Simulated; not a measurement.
Species: the bromine ion Br+. Configuration: [Ar] 3d9.75 4s2 4p4.25 (fractional occupations, a model configuration).

Method: Dirac Kohn-Sham, PBE, spin-unpolarised, spherical densities, finite nucleus; open shells fill j = l - 1/2 first; Fermi nuclear charge, rms radius 4.1629 fm; computed with a radial shooting solver on a logarithmic mesh with Libxc functionals.

Energy parts (hartree):
total: -2605.55829
kinetic: 2671.87776
electron-nucleus: -6276.45764
Hartree: 1090.72753
exchange-correlation: -91.70594

Orbitals (lengths in bohr, moments of r in powers of bohr; <r^-3> diverges for s and p1/2; r(max) is where P^2 peaks):
orbital,occ.,eigenvalue (hartree),<r^-3>,<r^2>,r(max),<r>
1s1/2,2,-489.8064,-,0.002461,0.02791,0.04275
2s1/2,2,-64.22482,-,0.04230,0.1593,0.1893
2p1/2,2,-57.89004,-,0.03252,0.1252,0.1627
2p3/2,4,-56.14447,1298,0.03396,0.1285,0.1666
3s1/2,2,-9.27427,-,0.3482,0.4837,0.5501
3p1/2,2,-7.07094,-,0.3613,0.4749,0.5553
3p3/2,4,-6.81825,189.7,0.3748,0.4835,0.5657
3d3/2,4,-2.99907,24.13,0.4205,0.4281,0.5829
3d5/2,5.75,-2.95864,23.34,0.4262,0.4308,0.5869
4s1/2,2,-1.14005,-,2.987,1.396,1.618
4p1/2,2,-0.67202,-,4.232,1.587,1.912
4p3/2,2.25,-0.65031,16.35,4.395,1.617,1.948

The highest occupied level is 4p3/2 at -17.696 eV. The electron density at the nucleus is 4.438e+04 e/bohr^3. The density falls to 0.001 e/bohr^3 at r = 3.81 bohr. Summed over all electrons, <r^2> = 31.67 bohr^2, which gives a Langevin (diamagnetic) susceptibility term of -25.1 x 10^-6 cm^3/mol.

Run on one thread of a shared host, so times are rough (Arm Neoverse N1): 0.13 s of CPU time, 0.13 s wall, 14 iterations on 2259 mesh points.
